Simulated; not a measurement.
Molecular dynamics of C2H7ClO2Si

The input (input.yaml):

```yaml
crystal:
  periodic: [false, false, false]
  atoms:
    - { symbol: Si, position_ang: [-0.58159, -1.101491, -0.57338] }
    - { symbol: Cl, position_ang: [-0.794595, -0.861649, 1.597372] }
    - { symbol: O, position_ang: [1.046156, -1.386682, -0.928182] }
    - { symbol: C, position_ang: [2.200349, -0.581991, -0.615165] }
    - { symbol: H, position_ang: [3.070254, -1.130529, -0.974733] }
    - { symbol: H, position_ang: [2.141948, 0.386683, -1.122535] }
    - { symbol: H, position_ang: [2.285759, -0.42778, 0.465859] }
    - { symbol: O, position_ang: [-1.230599, 0.290235, -1.269454] }
    - { symbol: C, position_ang: [-1.532796, 1.604511, -0.766756] }
    - { symbol: H, position_ang: [-1.321905, 1.693632, 0.303822] }
    - { symbol: H, position_ang: [-0.933173, 2.329424, -1.324375] }
    - { symbol: H, position_ang: [-2.593284, 1.796291, -0.942689] }
    - { symbol: H, position_ang: [-1.319824, -2.287057, -1.064086] }
basis:
  gaussian: { orbitals: "6-31G" }
hamiltonian:
  xc: pbe0
  dispersion: d4
md:
  timestep: 0.5
  n_steps: 150
  ensemble: nve
  temperature: 100.0
  initial_velocities: maxwell_boltzmann
  seed: 44437
```

Command:

```bash
$ dft run input.yaml --threads 1 --pin off --max-ram 2048MiB --backend cpu --events-out ev --progress --plain --runs-dir out
```

It starts from a partly relaxed structure (largest force component 0.12 eV/Å).

Output, in part (one step line in 2, the closing report, with atoms numbered from 0):

```
md step     0: t =     0.00 fs  T =   100.0 K  F+E_penalty+E_count = -26666.25645077 eV  E_kin = 0.142186 eV  conserved = -26666.11426477 eV  (27 SCF iters)
md step     2: t =     1.00 fs  T =    89.7 K  F+E_penalty+E_count = -26666.24154690 eV  E_kin = 0.127477 eV  conserved = -26666.11406962 eV  (23 SCF iters)
md step     4: t =     2.00 fs  T =    69.2 K  F+E_penalty+E_count = -26666.21208910 eV  E_kin = 0.098372 eV  conserved = -26666.11371664 eV  (23 SCF iters)
md step     6: t =     3.00 fs  T =    52.8 K  F+E_penalty+E_count = -26666.18859537 eV  E_kin = 0.075017 eV  conserved = -26666.11357840 eV  (23 SCF iters)
md step     8: t =     4.00 fs  T =    46.2 K  F+E_penalty+E_count = -26666.17947421 eV  E_kin = 0.065741 eV  conserved = -26666.11373326 eV  (24 SCF iters)
md step    10: t =     5.00 fs  T =    43.8 K  F+E_penalty+E_count = -26666.17624967 eV  E_kin = 0.062340 eV  conserved = -26666.11391012 eV  (24 SCF iters)
md step    12: t =     6.00 fs  T =    38.7 K  F+E_penalty+E_count = -26666.16891712 eV  E_kin = 0.055061 eV  conserved = -26666.11385660 eV  (23 SCF iters)
md step    14: t =     7.00 fs  T =    33.0 K  F+E_penalty+E_count = -26666.16060511 eV  E_kin = 0.046973 eV  conserved = -26666.11363176 eV  (24 SCF iters)
md step    16: t =     8.00 fs  T =    35.5 K  F+E_penalty+E_count = -26666.16407754 eV  E_kin = 0.050537 eV  conserved = -26666.11354057 eV  (24 SCF iters)
md step    18: t =     9.00 fs  T =    49.6 K  F+E_penalty+E_count = -26666.18421267 eV  E_kin = 0.070458 eV  conserved = -26666.11375428 eV  (23 SCF iters)
md step    20: t =    10.00 fs  T =    66.4 K  F+E_penalty+E_count = -26666.20851247 eV  E_kin = 0.094456 eV  conserved = -26666.11405599 eV  (24 SCF iters)
md step    22: t =    11.00 fs  T =    74.2 K  F+E_penalty+E_count = -26666.21955234 eV  E_kin = 0.105447 eV  conserved = -26666.11410561 eV  (28 SCF iters)
md step    24: t =    12.00 fs  T =    70.7 K  F+E_penalty+E_count = -26666.21437655 eV  E_kin = 0.100503 eV  conserved = -26666.11387348 eV  (24 SCF iters)
md step    26: t =    13.00 fs  T =    65.0 K  F+E_penalty+E_count = -26666.20615923 eV  E_kin = 0.092482 eV  conserved = -26666.11367744 eV  (24 SCF iters)
md step    28: t =    14.00 fs  T =    65.0 K  F+E_penalty+E_count = -26666.20614836 eV  E_kin = 0.092385 eV  conserved = -26666.11376371 eV  (23 SCF iters)
md step    30: t =    15.00 fs  T =    67.3 K  F+E_penalty+E_count = -26666.20970948 eV  E_kin = 0.095725 eV  conserved = -26666.11398423 eV  (23 SCF iters)
md step    32: t =    16.00 fs  T =    63.6 K  F+E_penalty+E_count = -26666.20445926 eV  E_kin = 0.090436 eV  conserved = -26666.11402334 eV  (23 SCF iters)
md step    34: t =    17.00 fs  T =    52.5 K  F+E_penalty+E_count = -26666.18838038 eV  E_kin = 0.074586 eV  conserved = -26666.11379417 eV  (23 SCF iters)
md step    36: t =    18.00 fs  T =    43.1 K  F+E_penalty+E_count = -26666.17489112 eV  E_kin = 0.061347 eV  conserved = -26666.11354417 eV  (24 SCF iters)
md step    38: t =    19.00 fs  T =    45.5 K  F+E_penalty+E_count = -26666.17825269 eV  E_kin = 0.064657 eV  conserved = -26666.11359551 eV  (22 SCF iters)
md step    40: t =    20.00 fs  T =    57.2 K  F+E_penalty+E_count = -26666.19530600 eV  E_kin = 0.081383 eV  conserved = -26666.11392257 eV  (23 SCF iters)
md step    42: t =    21.00 fs  T =    65.5 K  F+E_penalty+E_count = -26666.20724799 eV  E_kin = 0.093108 eV  conserved = -26666.11414036 eV  (23 SCF iters)
md step    44: t =    22.00 fs  T =    61.5 K  F+E_penalty+E_count = -26666.20149787 eV  E_kin = 0.087499 eV  conserved = -26666.11399926 eV  (23 SCF iters)
md step    46: t =    23.00 fs  T =    50.8 K  F+E_penalty+E_count = -26666.18592824 eV  E_kin = 0.072226 eV  conserved = -26666.11370212 eV  (23 SCF iters)
md step    48: t =    24.00 fs  T =    44.9 K  F+E_penalty+E_count = -26666.17751517 eV  E_kin = 0.063902 eV  conserved = -26666.11361364 eV  (23 SCF iters)
md step    50: t =    25.00 fs  T =    47.7 K  F+E_penalty+E_count = -26666.18167090 eV  E_kin = 0.067888 eV  conserved = -26666.11378306 eV  (23 SCF iters)
md step    52: t =    26.00 fs  T =    52.7 K  F+E_penalty+E_count = -26666.18887623 eV  E_kin = 0.074921 eV  conserved = -26666.11395487 eV  (23 SCF iters)
md step    54: t =    27.00 fs  T =    52.9 K  F+E_penalty+E_count = -26666.18912622 eV  E_kin = 0.075206 eV  conserved = -26666.11392067 eV  (23 SCF iters)
md step    56: t =    28.00 fs  T =    49.7 K  F+E_penalty+E_count = -26666.18435710 eV  E_kin = 0.070631 eV  conserved = -26666.11372626 eV  (23 SCF iters)
md step    58: t =    29.00 fs  T =    50.7 K  F+E_penalty+E_count = -26666.18569813 eV  E_kin = 0.072071 eV  conserved = -26666.11362717 eV  (23 SCF iters)
md step    60: t =    30.00 fs  T =    59.6 K  F+E_penalty+E_count = -26666.19852839 eV  E_kin = 0.084729 eV  conserved = -26666.11379982 eV  (24 SCF iters)
md step    62: t =    31.00 fs  T =    69.4 K  F+E_penalty+E_count = -26666.21275520 eV  E_kin = 0.098686 eV  conserved = -26666.11406897 eV  (24 SCF iters)
md step    64: t =    32.00 fs  T =    69.6 K  F+E_penalty+E_count = -26666.21303428 eV  E_kin = 0.098936 eV  conserved = -26666.11409809 eV  (23 SCF iters)
md step    66: t =    33.00 fs  T =    59.0 K  F+E_penalty+E_count = -26666.19773469 eV  E_kin = 0.083886 eV  conserved = -26666.11384885 eV  (23 SCF iters)
md step    68: t =    34.00 fs  T =    47.3 K  F+E_penalty+E_count = -26666.18095991 eV  E_kin = 0.067312 eV  conserved = -26666.11364824 eV  (23 SCF iters)
md step    70: t =    35.00 fs  T =    42.6 K  F+E_penalty+E_count = -26666.17423275 eV  E_kin = 0.060507 eV  conserved = -26666.11372580 eV  (28 SCF iters)
md step    72: t =    36.00 fs  T =    41.9 K  F+E_penalty+E_count = -26666.17349703 eV  E_kin = 0.059581 eV  conserved = -26666.11391569 eV  (23 SCF iters)
md step    74: t =    37.00 fs  T =    38.0 K  F+E_penalty+E_count = -26666.16800948 eV  E_kin = 0.054071 eV  conserved = -26666.11393892 eV  (23 SCF iters)
md step    76: t =    38.00 fs  T =    30.1 K  F+E_penalty+E_count = -26666.15652094 eV  E_kin = 0.042784 eV  conserved = -26666.11373665 eV  (24 SCF iters)
md step    78: t =    39.00 fs  T =    26.3 K  F+E_penalty+E_count = -26666.15089692 eV  E_kin = 0.037377 eV  conserved = -26666.11351961 eV  (23 SCF iters)
md step    80: t =    40.00 fs  T =    35.1 K  F+E_penalty+E_count = -26666.16352860 eV  E_kin = 0.049958 eV  conserved = -26666.11357049 eV  (24 SCF iters)
md step    82: t =    41.00 fs  T =    54.3 K  F+E_penalty+E_count = -26666.19110595 eV  E_kin = 0.077210 eV  conserved = -26666.11389546 eV  (23 SCF iters)
md step    84: t =    42.00 fs  T =    70.8 K  F+E_penalty+E_count = -26666.21483211 eV  E_kin = 0.100685 eV  conserved = -26666.11414683 eV  (23 SCF iters)
md step    86: t =    43.00 fs  T =    74.7 K  F+E_penalty+E_count = -26666.22020617 eV  E_kin = 0.106144 eV  conserved = -26666.11406196 eV  (24 SCF iters)
md step    88: t =    44.00 fs  T =    68.9 K  F+E_penalty+E_count = -26666.21172690 eV  E_kin = 0.097904 eV  conserved = -26666.11382248 eV  (23 SCF iters)
md step    90: t =    45.00 fs  T =    62.7 K  F+E_penalty+E_count = -26666.20292239 eV  E_kin = 0.089160 eV  conserved = -26666.11376287 eV  (24 SCF iters)
md step    92: t =    46.00 fs  T =    58.9 K  F+E_penalty+E_count = -26666.19767948 eV  E_kin = 0.083789 eV  conserved = -26666.11389076 eV  (22 SCF iters)
md step    94: t =    47.00 fs  T =    52.8 K  F+E_penalty+E_count = -26666.18905906 eV  E_kin = 0.075089 eV  conserved = -26666.11397032 eV  (22 SCF iters)
md step    96: t =    48.00 fs  T =    41.2 K  F+E_penalty+E_count = -26666.17250257 eV  E_kin = 0.058635 eV  conserved = -26666.11386722 eV  (23 SCF iters)
md step    98: t =    49.00 fs  T =    28.5 K  F+E_penalty+E_count = -26666.15419999 eV  E_kin = 0.040546 eV  conserved = -26666.11365388 eV  (24 SCF iters)
md step   100: t =    50.00 fs  T =    23.3 K  F+E_penalty+E_count = -26666.14674246 eV  E_kin = 0.033198 eV  conserved = -26666.11354496 eV  (25 SCF iters)
md step   102: t =    51.00 fs  T =    29.9 K  F+E_penalty+E_count = -26666.15627628 eV  E_kin = 0.042583 eV  conserved = -26666.11369350 eV  (24 SCF iters)
md step   104: t =    52.00 fs  T =    42.3 K  F+E_penalty+E_count = -26666.17404831 eV  E_kin = 0.060090 eV  conserved = -26666.11395851 eV  (23 SCF iters)
md step   106: t =    53.00 fs  T =    49.9 K  F+E_penalty+E_count = -26666.18492696 eV  E_kin = 0.070904 eV  conserved = -26666.11402300 eV  (24 SCF iters)
md step   108: t =    54.00 fs  T =    50.2 K  F+E_penalty+E_count = -26666.18517632 eV  E_kin = 0.071343 eV  conserved = -26666.11383329 eV  (23 SCF iters)
md step   110: t =    55.00 fs  T =    50.3 K  F+E_penalty+E_count = -26666.18518131 eV  E_kin = 0.071480 eV  conserved = -26666.11370141 eV  (25 SCF iters)
md step   112: t =    56.00 fs  T =    55.2 K  F+E_penalty+E_count = -26666.19224612 eV  E_kin = 0.078419 eV  conserved = -26666.11382750 eV  (24 SCF iters)
md step   114: t =    57.00 fs  T =    60.0 K  F+E_penalty+E_count = -26666.19936828 eV  E_kin = 0.085345 eV  conserved = -26666.11402350 eV  (23 SCF iters)
md step   116: t =    58.00 fs  T =    57.1 K  F+E_penalty+E_count = -26666.19524697 eV  E_kin = 0.081210 eV  conserved = -26666.11403714 eV  (22 SCF iters)
md step   118: t =    59.00 fs  T =    45.9 K  F+E_penalty+E_count = -26666.17905809 eV  E_kin = 0.065222 eV  conserved = -26666.11383647 eV  (27 SCF iters)
md step   120: t =    60.00 fs  T =    34.5 K  F+E_penalty+E_count = -26666.16271914 eV  E_kin = 0.049115 eV  conserved = -26666.11360440 eV  (23 SCF iters)
md step   122: t =    61.00 fs  T =    32.5 K  F+E_penalty+E_count = -26666.15981054 eV  E_kin = 0.046223 eV  conserved = -26666.11358725 eV  (24 SCF iters)
md step   124: t =    62.00 fs  T =    40.3 K  F+E_penalty+E_count = -26666.17117454 eV  E_kin = 0.057349 eV  conserved = -26666.11382571 eV  (23 SCF iters)
md step   126: t =    63.00 fs  T =    48.6 K  F+E_penalty+E_count = -26666.18319736 eV  E_kin = 0.069163 eV  conserved = -26666.11403400 eV  (23 SCF iters)
md step   128: t =    64.00 fs  T =    49.4 K  F+E_penalty+E_count = -26666.18416313 eV  E_kin = 0.070209 eV  conserved = -26666.11395413 eV  (24 SCF iters)
md step   130: t =    65.00 fs  T =    45.4 K  F+E_penalty+E_count = -26666.17830048 eV  E_kin = 0.064547 eV  conserved = -26666.11375359 eV  (23 SCF iters)
md step   132: t =    66.00 fs  T =    44.2 K  F+E_penalty+E_count = -26666.17663105 eV  E_kin = 0.062882 eV  conserved = -26666.11374915 eV  (24 SCF iters)
md step   134: t =    67.00 fs  T =    46.2 K  F+E_penalty+E_count = -26666.17965737 eV  E_kin = 0.065754 eV  conserved = -26666.11390329 eV  (24 SCF iters)
md step   136: t =    68.00 fs  T =    45.5 K  F+E_penalty+E_count = -26666.17873100 eV  E_kin = 0.064763 eV  conserved = -26666.11396760 eV  (23 SCF iters)
md step   138: t =    69.00 fs  T =    39.4 K  F+E_penalty+E_count = -26666.16991035 eV  E_kin = 0.056056 eV  conserved = -26666.11385408 eV  (23 SCF iters)
md step   140: t =    70.00 fs  T =    32.4 K  F+E_penalty+E_count = -26666.15971317 eV  E_kin = 0.046041 eV  conserved = -26666.11367243 eV  (22 SCF iters)
md step   142: t =    71.00 fs  T =    31.8 K  F+E_penalty+E_count = -26666.15880865 eV  E_kin = 0.045203 eV  conserved = -26666.11360586 eV  (26 SCF iters)
md step   144: t =    72.00 fs  T =    40.2 K  F+E_penalty+E_count = -26666.17092371 eV  E_kin = 0.057167 eV  conserved = -26666.11375714 eV  (23 SCF iters)
md step   146: t =    73.00 fs  T =    51.5 K  F+E_penalty+E_count = -26666.18715816 eV  E_kin = 0.073167 eV  conserved = -26666.11399086 eV  (23 SCF iters)
md step   148: t =    74.00 fs  T =    56.5 K  F+E_penalty+E_count = -26666.19437480 eV  E_kin = 0.080354 eV  conserved = -26666.11402123 eV  (23 SCF iters)
md step   150: t =    75.00 fs  T =    54.4 K  F+E_penalty+E_count = -26666.19111290 eV  E_kin = 0.077297 eV  conserved = -26666.11381596 eV  (27 SCF iters)
Total energy: -26666.19113781 eV, -979.9644493209 hartree
Atom 0 at    -0.591609    -1.091847    -0.608750 Å, force     0.567343     0.191796     0.254699 eV/Å
Atom 1 at    -0.738925    -0.814971     1.558510 Å, force    -0.061772    -0.041671     0.170281 eV/Å
Atom 2 at     1.038779    -1.421959    -0.933872 Å, force    -0.467568    -0.076856    -0.081600 eV/Å
Atom 3 at     2.194745    -0.666503    -0.520701 Å, force    -0.087006    -0.561401     0.110306 eV/Å
Atom 4 at     3.041739    -1.315152    -0.758284 Å, force     0.075965     0.282306     0.113794 eV/Å
Atom 5 at     2.241306     0.260159    -1.078939 Å, force     0.172894     0.345955    -0.129045 eV/Å
Atom 6 at     2.146005    -0.470056     0.557425 Å, force     0.160862     0.047053    -0.073511 eV/Å
Atom 7 at    -1.164670     0.339947    -1.281895 Å, force    -0.166212     0.402189    -0.181992 eV/Å
Atom 8 at    -1.686433     1.557618    -0.700452 Å, force     0.819239    -0.096112     0.375339 eV/Å
Atom 9 at    -1.590636     1.517177     0.391342 Å, force     0.050716     0.178539    -0.055389 eV/Å
Atom 10 at    -1.152204     2.435720    -1.094267 Å, force     0.005783    -0.409152     0.028221 eV/Å
Atom 11 at    -2.723987     1.636527    -0.943626 Å, force    -0.829101     0.034874    -0.315877 eV/Å
Atom 12 at    -1.343013    -2.277354    -1.008056 Å, force    -0.241141    -0.297519    -0.215226 eV/Å
Dipole moment:     0.043896     0.377818    -0.149874 e Å
```

All steps were run. The conserved energy stayed within 0.059 meV per atom of its start (net change 0.035 meV per atom), so the integration is sound. Over the second half the temperature averaged 0.46 of the 100 K drawn at the start: a run that starts near a minimum puts about half its kinetic energy into the potential. A run of 0.075 ps of so small a system gives no equilibrium averages. Limits of this set-up: no polarisation functions.

The same pairs are bonded in the first frame and the last. Pairs count as bonded within 1.25 times the sum of covalent radii (0.12 Å more for H–H).

Last frame:

```xyz
13
Properties=species:S:1:pos:R:3
Si -0.592 -1.092 -0.609
Cl -0.739 -0.815 1.558
O 1.039 -1.422 -0.934
C 2.195 -0.666 -0.521
H 3.042 -1.315 -0.758
H 2.241 0.260 -1.079
H 2.146 -0.470 0.557
O -1.165 0.340 -1.282
C -1.686 1.558 -0.701
H -1.591 1.517 0.391
H -1.152 2.436 -1.094
H -2.724 1.637 -0.944
H -1.343 -2.277 -1.008
```

Run time: 14 min on 1 thread of Arm Neoverse V1 (shared host), peak memory 0.2 GiB.
